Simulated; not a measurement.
Results of a calculation; reference values are marked as such.
The tennessine ion Ts37+ is in [Xe] 4f14 5d10 5f(5/2: 2, 7/2: 0). Level of theory: Dirac Kohn-Sham, BLYP, spin-unpolarised, spherical densities, finite nucleus; Fermi nuclear charge, rms radius of each element as measured or else 0.836 A^(1/3) + 0.57 fm (a radial shooting solver on a logarithmic mesh with Libxc functionals). Sub-shells are occupied by j as written (lower j first in brackets). One electron is removed from 5f5/2, 5d3/2, 5p3/2, 5d5/2 in turn, with full relaxation. Which removal costs least, and what does each cost?

Answer. 5f5/2 1171.6 eV; 5d5/2 1395.1 eV; 5d3/2 1444.6 eV; 5p3/2 1626.3 eV. The 5f5/2 electron leaves first.

Time and hardware: 5 timed runs behind this took 0.2 s of wall time each, on one thread (processor not recorded).
